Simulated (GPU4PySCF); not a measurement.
Ga2(mu-OMe)2(Me)4 (C₆H₁₈Ga₂O₂), SMILES C[O][Ga]([CH3])[CH3].C[O][Ga]([CH3])[CH3] (of the two monomers; the molecule is their bridged dimer), neutral, multiplicity 1.

Geometry: ωB97X-D3(BJ)/def2-TZVP. The isomer is the one that the SMILES or the coordinates give; other isomers of the formula were not compared. One conformer was computed; it need not be the lowest.

Two levels are set side by side: PBE/def2-TZVPD (GPU4PySCF) and B3LYP/def2-TZVPD (GPU4PySCF). Same geometry, gas phase. Differences are taken from unrounded values.

| quantity | B3LYP | PBE | PBE minus B3LYP |
|---|---|---|---|
| orbital gap (eV) | 6.45 | 4.99 | -1.46 |
| highest occupied level (eV) | -6.84 | -5.76 | 1.08 |
| lowest empty level (eV) | -0.39 | -0.76 | -0.37 |
| mean polarisability (bohr³) | 137.0 | 142.7 | 5.7 |

PBE's occupied levels lie high since its potential decays too fast outside the molecule; exact exchange lowers them and widens the gap. PBE's more diffuse valence density responds more strongly to a field. Differences between two approximate levels are no errors against the true value.
